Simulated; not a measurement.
The cluster Ge₂C₄⁺. Total charge 1; doublet. Geometry r2SCAN-D4/def2-SVP, that of the neutral singlet; atoms count from 1.

```xyz
6

Ge   -1.2154   -0.9274    1.0899
Ge    1.2146    0.9293   -1.0931
C    -0.1183    1.5220    0.2391
C     0.3249   -0.8254   -1.2683
C     0.1191   -1.5248   -0.2387
C    -0.3248    0.8264    1.2711
```

The structure comes from a short search, and lower isomers may exist.

(1) Estimate the Mulliken populations from the PBE0/def2-TZVP orbitals of the program.

(2) Where does the spin sit?

(3) And the Mayer bond orders between bonded heavy atoms (over 0.3)?

Results:

(1) 
| atom | charge (e) | spin (α − β) |
| --- | --- | --- |
| Ge1 | 0.66 | 0.20 |
| Ge2 | 0.66 | 0.20 |
| C3 | -0.08 | 0.15 |
| C4 | -0.08 | 0.15 |
| C5 | -0.08 | 0.15 |
| C6 | -0.08 | 0.15 |
Mulliken values and Mayer orders depend strongly on the basis.

(2) Summed by element: Ge 0.40, C 0.60, of 1 unpaired in all. Largest on single atoms: Ge1 0.20, Ge2 0.20, C6 0.15.

(3) Ge1–C5 0.78 (1.98 Å); Ge1–C6 0.78 (1.98 Å); Ge2–C3 0.78 (1.98 Å); Ge2–C4 0.78 (1.98 Å); C3–C6 2.35 (1.26 Å); C4–C5 2.35 (1.26 Å).
